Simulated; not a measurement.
Fl, configuration [Rn] 5f14 6d(3/2: 4, 5/2: 6) 7s2 7p2 (a chosen configuration; the ground configuration is not known).

Calculated with a radial shooting solver on a logarithmic mesh with Libxc functionals: Dirac Kohn-Sham, PBEsol, spin-unpolarised, spherical densities, point nucleus; open shells fill j = l - 1/2 first.

Energy parts (eV):
part                       energy
total                 -1359209.14
kinetic                2047138.35
electron-nucleus      -3866742.73
Hartree                 480052.36
exchange-correlation    -19657.11

Orbitals (lengths in bohr, moments of r in powers of bohr; r(90%) holds 90 % of the orbital's charge):
\begin{tabular}{lrrrrrr}
orbital & occ. & eigenvalue (eV) & <r> & <1/r> & r(90%) & <r^2> \\ \hline
1s1/2 & 2 & -202909.0 & 0.009363 & 203.4 & 0.0180 & 0.0001294 \\
2s1/2 & 2 & -41623.83 & 0.03849 & 54.75 & 0.0626 & 0.001836 \\
2p1/2 & 2 & -40302.48 & 0.02983 & 54.21 & 0.0527 & 0.001182 \\
2p3/2 & 4 & -28201.61 & 0.04370 & 29.37 & 0.0713 & 0.002336 \\
3s1/2 & 2 & -11186.20 & 0.1027 & 18.85 & 0.153 & 0.01226 \\
3p1/2 & 2 & -10609.82 & 0.09508 & 18.62 & 0.146 & 0.01074 \\
3p3/2 & 4 & -7671.634 & 0.1198 & 12.00 & 0.180 & 0.01676 \\
3d3/2 & 4 & -6885.677 & 0.1020 & 11.90 & 0.159 & 0.01223 \\
3d5/2 & 6 & -6400.359 & 0.1086 & 10.98 & 0.167 & 0.01373 \\
4s1/2 & 2 & -3221.645 & 0.2207 & 7.926 & 0.317 & 0.05525 \\
4p1/2 & 2 & -2951.872 & 0.2167 & 7.761 & 0.315 & 0.05377 \\
4p3/2 & 4 & -2109.682 & 0.2617 & 5.519 & 0.377 & 0.07788 \\
4d3/2 & 4 & -1726.023 & 0.2528 & 5.353 & 0.373 & 0.07365 \\
4d5/2 & 6 & -1594.153 & 0.2645 & 5.024 & 0.389 & 0.08037 \\
4f5/2 & 6 & -1091.205 & 0.2435 & 4.814 & 0.370 & 0.06837 \\
4f7/2 & 8 & -1052.179 & 0.2489 & 4.692 & 0.378 & 0.07130 \\
5s1/2 & 2 & -850.2759 & 0.4354 & 3.643 & 0.613 & 0.2124 \\
5p1/2 & 2 & -731.4973 & 0.4430 & 3.508 & 0.628 & 0.2209 \\
5p3/2 & 4 & -486.9520 & 0.5304 & 2.642 & 0.751 & 0.3159 \\
5d3/2 & 4 & -324.4887 & 0.5586 & 2.442 & 0.804 & 0.3535 \\
5d5/2 & 6 & -290.6872 & 0.5840 & 2.305 & 0.840 & 0.3861 \\
6s1/2 & 2 & -160.4259 & 0.8807 & 1.626 & 1.24 & 0.8638 \\
6p1/2 & 2 & -117.2682 & 0.9385 & 1.503 & 1.33 & 0.9848 \\
5f5/2 & 6 & -98.0088 & 0.6671 & 1.948 & 1.00 & 0.5159 \\
5f7/2 & 8 & -90.6459 & 0.6830 & 1.897 & 1.02 & 0.5408 \\
6p3/2 & 4 & -64.1229 & 1.168 & 1.131 & 1.66 & 1.528 \\
6d3/2 & 4 & -16.9387 & 1.499 & 0.8712 & 2.23 & 2.585 \\
7s1/2 & 2 & -13.5022 & 2.193 & 0.5928 & 3.20 & 5.436 \\
6d5/2 & 6 & -12.6797 & 1.620 & 0.8021 & 2.44 & 3.041 \\
7p1/2 & 2 & -4.9371 & 2.801 & 0.4608 & 4.25 & 9.102 \\
7p3/2 & 0 & -1.3231 & 4.396 & 0.2905 & 6.97 & 23.14 \\
\end{tabular}

The highest occupied level is 7p1/2 at -4.937 eV. The density falls to 0.001 e/bohr^3 at r = 4.44 bohr.

The calculation behind this took 0.32 s (wall time) on one thread (processor not recorded).
